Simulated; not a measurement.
Species: Bk4+. Configuration: [Xe] 4f14 5d10 5f8 6s1 6p6 (not the ground configuration).

All-electron calculation, scalar-relativistic Kohn-Sham, PBEsol, spin-polarised, spherical densities, finite nucleus; open shells are filled with parallel spins first (spin-orbit coupling, left out, can overturn this in heavy ions); Fermi nuclear charge, rms radius 5.82 fm (estimated from 0.836 A^(1/3) + 0.57 fm). Program: a radial shooting solver on a logarithmic mesh with Libxc functionals.

Energy parts (hartree):
part                       energy
total                 -32035.9780
kinetic                38521.5512
electron-nucleus      -81732.9407
Hartree                11686.5241
exchange-correlation    -511.1126

Orbitals (lengths in bohr, moments of r in powers of bohr; <r^-3> diverges for s and p1/2; r(max) is where P^2 peaks):
| orbital | occ. | eigenvalue (hartree) | <1/r> | r(max) | <r^-3> | <r^2> |
|---|---|---|---|---|---|---|
| 1s up | 1 | -4853.196 | 135.2 | 0.007363 | - | 0.0002248 |
| 1s down | 1 | -4853.193 | 135.2 | 0.007363 | - | 0.0002248 |
| 2s up | 1 | -927.7289 | 31.92 | 0.04445 | - | 0.003334 |
| 2s down | 1 | -927.7258 | 31.92 | 0.04445 | - | 0.003334 |
| 2p up | 3 | -756.4130 | 25.86 | 0.03858 | 59670 | 0.003069 |
| 2p down | 3 | -756.4100 | 25.86 | 0.03858 | 59670 | 0.003069 |
| 3s up | 1 | -239.4198 | 11.71 | 0.1263 | - | 0.02137 |
| 3s down | 1 | -239.3890 | 11.71 | 0.1263 | - | 0.02137 |
| 3p up | 3 | -192.4399 | 10.02 | 0.1303 | 14780 | 0.02341 |
| 3p down | 3 | -192.4075 | 10.02 | 0.1303 | 14780 | 0.02341 |
| 3d up | 5 | -154.8369 | 9.235 | 0.1068 | 1561 | 0.01959 |
| 3d down | 5 | -154.8109 | 9.236 | 0.1068 | 1561 | 0.01958 |
| 4s up | 1 | -64.05059 | 5.128 | 0.2803 | - | 0.09747 |
| 4s down | 1 | -64.02829 | 5.127 | 0.2804 | - | 0.09748 |
| 4p up | 3 | -48.72953 | 4.447 | 0.3022 | 3998 | 0.1154 |
| 4p down | 3 | -48.70948 | 4.447 | 0.3022 | 3996 | 0.1154 |
| 4d up | 5 | -34.42670 | 4.015 | 0.3047 | 389.0 | 0.1251 |
| 4d down | 5 | -34.40444 | 4.015 | 0.3048 | 388.9 | 0.1250 |
| 4f up | 7 | -19.68823 | 3.677 | 0.2618 | 88.89 | 0.1203 |
| 4f down | 7 | -19.65618 | 3.678 | 0.2619 | 88.89 | 0.1202 |
| 5s up | 1 | -15.83967 | 2.353 | 0.5745 | - | 0.4045 |
| 5s down | 1 | -15.74300 | 2.360 | 0.5737 | - | 0.4026 |
| 5p up | 3 | -10.98267 | 2.012 | 0.6412 | 1003 | 0.5188 |
| 5p down | 3 | -10.85984 | 2.020 | 0.6399 | 1012 | 0.5156 |
| 5d up | 5 | -6.17338 | 1.686 | 0.7180 | 81.30 | 0.7045 |
| 5d down | 5 | -6.02493 | 1.695 | 0.7155 | 82.35 | 0.6996 |
| 6s up | 1 | -3.62938 | 1.025 | 1.199 | - | 1.865 |
| 6s down | 0 | -3.47247 | 1.013 | 1.204 | - | 1.906 |
| 6p up | 3 | -2.41085 | 0.8253 | 1.427 | 178.4 | 2.747 |
| 6p down | 3 | -2.29293 | 0.8060 | 1.444 | 167.3 | 2.857 |
| 5f up | 7 | -1.78551 | 1.173 | 0.8875 | 9.968 | 1.476 |
| 5f down | 1 | -1.62728 | 1.162 | 0.8828 | 9.851 | 1.544 |
| 6d up | 0 | -1.29422 | 0.5906 | 1.882 | 9.716 | 5.170 |
| 6d down | 0 | -1.23444 | 0.5680 | 1.932 | 8.638 | 5.503 |
| 7s up | 0 | -1.21472 | 0.4566 | 2.631 | - | 8.684 |
| 7s down | 0 | -1.18294 | 0.4485 | 2.681 | - | 8.999 |
| 7p up | 0 | -0.90665 | 0.3733 | 3.236 | 38.73 | 12.88 |
| 7p down | 0 | -0.88406 | 0.3670 | 3.302 | 37.33 | 13.38 |

The highest occupied level is 5f down at -44.281 eV. The configuration is held as typed, so some empty levels lie below it. The electron density at the nucleus is 1.053e+07 e/bohr^3 (large components only).

The calculation behind this took 0.46 s of wall time on one thread (processor not recorded).
